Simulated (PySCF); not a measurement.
In(H)2(Cl)(NH3) (ClH5InN), SMILES N.[InH2][Cl] (of its parts, which are bonded in the computed structure), neutral, multiplicity 1. Coordinates come from a B3LYP-D3(BJ)/def2-SVP optimisation. The def2 effective core potentials stand for the cores of In; spin–orbit coupling is left out.

These are B3LYP-D3(BJ)/def2-SVP (PySCF) values and carry that method's errors.

Harmonic wavenumbers (cm⁻¹): 116, 136, 286, 300, 326, 408, 536, 569, 586, 618, 1146, 1612, 1635, 1783, 1788, 3437, 3559, 3593. Rotational constants (GHz): 5.224, 2.886, 1.951; symmetry number 1.

Work out the zero-point energy and the ideal-gas rigid-rotor harmonic-oscillator thermochemistry at 298.15 K and 1 atm.

ZPE = ½ Σ hcν = ½ × 22434 cm⁻¹ = 32.07 kcal/mol. H − E(el) = 36.73 kcal/mol. Entropy in cal/(mol K): translation 41.29, rotation 26.79, vibration 13.19, total 81.27. G − E(el) = 12.50 kcal/mol. Cp = 22.97 cal/(mol K). Modes under 150 cm⁻¹ make the vibrational entropy uncertain.
